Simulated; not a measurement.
Neutral meitnerium, configuration [Rn] 5f14 6d7 7s2 (a chosen configuration; the ground configuration is not known). Method: scalar-relativistic Kohn-Sham, LDA (Slater exchange, Perdew-Wang correlation), spin-unpolarised, spherical densities, finite nucleus; Fermi nuclear charge, rms radius 6.02 fm (estimated from 0.836 A^(1/3) + 0.57 fm); computed with a radial shooting solver on a logarithmic mesh with Libxc functionals.

Local quantities along the radius. ELF = 1/(1 + alpha^2) is the electron localisation function; alpha = (tau - tau_W)/tau_unif compares the Pauli kinetic energy density with that of the uniform gas; -r V(r) is the screened charge that the Kohn-Sham potential presents (atomic units); s = |grad rho|/(2 (3 pi^2)^(1/3) rho^(4/3)) is the reduced gradient. tau is taken from the large components.

r (bohr),ELF,alpha,-r V(r),s
0.000862,1.000,0.01637,108.2,1.023
0.001178,1.000,0.02100,108.0,0.9008
0.001609,0.999,0.02830,107.6,0.8130
0.002198,0.998,0.04060,107.1,0.7566
0.003003,0.996,0.06316,106.4,0.7297
0.004135,0.988,0.1106,105.4,0.7318
0.005649,0.956,0.2157,104.2,0.7587
0.007718,0.820,0.4682,102.7,0.7879
0.01054,0.505,0.9906,100.7,0.7398
0.0144,0.334,1.411,98.13,0.5152
0.01968,0.487,1.026,94.91,0.3039
0.02688,0.722,0.6207,90.89,0.3153
0.03673,0.712,0.6367,85.99,0.4360
0.05018,0.419,1.178,80.11,0.4494
0.06855,0.426,1.162,73.23,0.2155
0.09365,0.689,0.6713,65.37,0.2684
0.1279,0.499,1.002,56.75,0.4228
0.1762,0.405,1.211,47.39,0.1827
0.2407,0.704,0.6486,38.21,0.2871
0.3288,0.428,1.155,29.69,0.5237
0.4492,0.434,1.141,21.95,0.2147
0.6137,0.635,0.7581,15.10,0.3467
0.8384,0.466,1.069,9.724,0.4830
1.145,0.494,1.013,5.966,0.5248
1.565,0.473,1.055,3.494,0.6495
2.138,0.419,1.177,2.002,0.7758
2.921,0.406,1.211,1.188,1.124
3.99,0.227,1.845,0.7395,2.098
5.451,0.035,5.218,0.4346,4.952
7.447,0.001,30.70,0.2044,15.50

On this mesh the ELF has minima near r = 0.014, 0.059, 0.15, 0.38, 0.98 bohr, which separate the shells, and maxima near 0.032 (0.75), 0.094 (0.69), 0.24 (0.70), 0.61 (0.64), 1.3 (0.51), 2.5 (0.42).

Run time: the run behind this took 0.3 s of wall time on one thread (processor not recorded).
